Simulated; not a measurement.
Results of a calculation; reference values are marked as such.
All-electron atom: Os in [Xe] 4f14 5d6 6s2. Code: a radial shooting solver on a logarithmic mesh with Libxc functionals. Model: Dirac Kohn-Sham, PBE, spin-unpolarised, spherical densities, finite nucleus; open shells are shared between the two j in proportion to 2j + 1; Fermi nuclear charge, rms radius 5.4126 fm.

Radial electron density D(r) = 4 pi r^2 rho(r):

```
   r/bohr * D(r) (the largest magnitude, 136, reaches the edge; | marks zero)
 0.003051 |                *
 0.004135 |                       *
 0.005604 |                              *
 0.007595 |                                      *
  0.01029 |                                          *
  0.01395 |                                          *
  0.01891 |                                       *
  0.02583 |                                      *
  0.03501 |                                             *
  0.04744 |                                                      *
   0.0643 |                                                     *
  0.08714 |                                            *
   0.1181 |                                              *
   0.1601 |                                                   *
   0.2169 |                                    *
   0.2963 |                           *
   0.4016 |                                *
   0.5443 |                      *
   0.7377 |          *
   0.9998 |      *
    1.355 |   *
    1.836 | *
    2.489 |*
      3.4 *
    4.608 *
    6.245 *
    8.464 *
```

D(r) has 4 maxima, at r = 0.0121, 0.0548, 0.151, 0.398 bohr, and minima at 0.0235, 0.0983, 0.282 bohr, inside which lie 2.01, 11.11, 29.93 electrons.

Time and hardware: the run behind this needed 0.23 s on one thread (processor not recorded).
